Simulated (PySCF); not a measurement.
Caution: the highest occupied level lies above zero, a sign of self-interaction error and of too few diffuse functions.

Cartesian coordinates (Å):
```xyz
4

B     -0.7221     0.4271    -0.2594
N      0.5918     0.0301    -0.5498
C      1.7210    -0.2350    -0.8262
H     -1.5906    -0.2223     0.2538
```
Charge -1, spin multiplicity 3.

Estimate the total energy and highest occupied spin orbital that PBE0-D3(BJ)/def2-TZVPD run with PySCF returns for this input.


```
Property                              Value
-----------------------------  ------------
total energy                   -118.1270 Ha
highest occupied spin orbital       1.04 eV
```
